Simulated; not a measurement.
`C[B-](C)([NH3+])O`. Total charge 0; spin multiplicity 1.

Cartesian coordinates in Å:
```
C -0.096 -1.603 0.114
B 0.126 -0.065 -0.303
C -1.208 0.823 -0.474
N 0.943 0.611 1.046
O 1.103 0.076 -1.357
H -0.630 -2.125 -0.686
H -0.692 -1.735 1.026
H 0.851 -2.139 0.253
H -1.802 0.446 -1.314
H -1.001 1.882 -0.688
H -1.866 0.796 0.402
H 0.448 0.474 1.921
H 1.096 1.605 0.907
H 1.849 0.158 1.104
H 0.881 0.794 -1.951
```

(1) List the harmonic frequencies (cm⁻¹, unscaled) at PBE0-D4/def2-TZVP. (Estimate.)

(2) Is this a minimum?

(3) Give the ideal-gas thermochemistry at 298.15 K and 1 bar (rigid rotor, harmonic oscillator; point group C1, symmetry number 1).

(4) And at 400, 500, 600, 800 and 1000 K?

(5) Rotational constants (cm⁻¹)?

## Answers

(1) Computed: 142, 191, 208, 234, 256, 302, 316, 362, 388, 479, 687, 700, 785, 788, 841, 866, 957, 989, 1181, 1206, 1272, 1326, 1329, 1455, 1466, 1471, 1478, 1644, 1652, 3002, 3015, 3068, 3077, 3096, 3103, 3475, 3598, 3607, 3911.

(2) Yes, all 39 modes are real.

(3) Zero-point energy 346.5 kJ/mol; H(298) − E = 370.0 kJ/mol; entropy 346.7 J/(mol·K), of which translation 162.7, rotation 108.6, vibration 75.4; G(298) − E = 266.7 kJ/mol.

(4) 
```
T (K)  H − E (kJ/mol)  S (J/mol/K)  G − E (kJ/mol)
  400           384.7        388.8           229.2
  500           401.8        426.8           188.4
  600           421.0        461.8           143.9
  800           464.7        524.4            45.2
 1000           513.8        579.1           -65.3
```

(5) 0.1407, 0.1372, 0.131.

Wall times of runs on this molecule (15 atoms): PBE0-D4/def2-TZVP relaxation, 78 s; PBE0-D4/def2-TZVP vibrational analysis, 3.1 min. They ran on 4 threads of Arm Neoverse V2. The hosts were shared, and the program was a development build.
